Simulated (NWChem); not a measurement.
```json
[
 {"": "A", "SMILES": "C1[SiH2]C[SiH2]1", "formula": "C2H8Si2", "geometry optimised at": "PBE0/def2-SVP"},
 {"": "B", "SMILES": "FB(F)S", "formula": "BHSF2", "geometry optimised at": "B3LYP/6-31G* (spherical d)"},
 {"": "C", "SMILES": "C1OC(OC1)=O", "formula": "C3H4O3", "geometry optimised at": "B3LYP/6-31G* (spherical d)"},
 {"": "D", "SMILES": "FC1(F)CC1", "formula": "C3H4F2", "geometry optimised at": "PBE0/def2-SVP"}
]
```

Problem. Rank by dipole moment, lowest first, as NWChem gives it at B3LYP/def2-SVP. Flexible species stand in one conformer each, which need not be the lowest.

Solution. A (0.38 D), B (1.30 D), D (1.94 D), C (5.32 D)
